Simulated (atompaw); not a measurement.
Building the PAW (atompaw) potential for I (PBE, scalar-relativistic).

The input file (atompaw 4.2.0.5):

```
I 53
GGA-PBE scalarrelativistic loggrid 1500 logderivrange -3 5 201
5 5 4 0 0 0
5 1 5
0 0 0
c
c
c
c
v
c
c
c
v
c
c
2
2.00 1.75 1.65 1.35
y
-0.8
n
y
-0.15
n
y
0.05
y
0.45
n
custom rrkj vanderbiltortho besselshape
3 -0.5 troulliermartins
2.00
2.00
1.80
2.00
2.00
2.00
PWSCFOUT
UPFDX 0.0125d0 UPFXMIN -7.d0 UPFZMESH 53.d0
END
```

Command:

```bash
atompaw < I.input > I.log
```

Resulting log (summary file):

```
[... start of the log left out ...]
   Valence                  :     -378.79577086691035

 PAW parameters:
       lmax =            2
         rc =    2.0058043628376754
        irc =         1078
   rc_shape =    1.7594798146731028
    rc_vloc =    1.6551170906778561
    rc_core =    1.3538592840209394
   Vloc: Norm-conserving Troullier-Martins with l= 3;e=  -5.0000E-01
   Projector type: RRKJ pseudization + Vanderbilt ortho.
   Bessel compensation charge shape zeroed at   1.7595E+00

 Number of basis functions     6
 No.   n  nodes  l      Energy         Cp coeff         Occ
  1    5    4    0   -0.1279426E+01  0.5205934E+03  0.2000000E+01
  2  999    5    0   -0.8000000E+00  0.2012415E+03  0.0000000E+00
  3    5    3    1   -0.5208079E+00 -0.2119230E+03  0.5000000E+01
  4  999    4    1   -0.1500000E+00 -0.5549561E+02  0.0000000E+00
  5  999    2    2    0.5000000E-01  0.6346180E+03  0.0000000E+00
  6  999    3    2    0.4500000E+00  0.5388459E+03  0.0000000E+00

 Eigenvalues of overlap operator (in the basis of projectors):
    1       -2.63668190E-02
    2        9.52376627E-02
    3        2.58814806E+00
    4        6.08236753E+02
    5        1.35323873E+05
    6        2.58896207E+05

The overlap operator has at least one negative eigenvalue!
It might be not positive definite...
Program is stopping.
This probably means that your projectors are too similar
or that your PAW basis is incomplete.
Advice: try to change your input parameters (f.i. : reference energies).
```

The run stopped because the overlap operator built from these waves and projectors is not positive definite.

The run took about 5.9 s on one core of a shared server CPU.
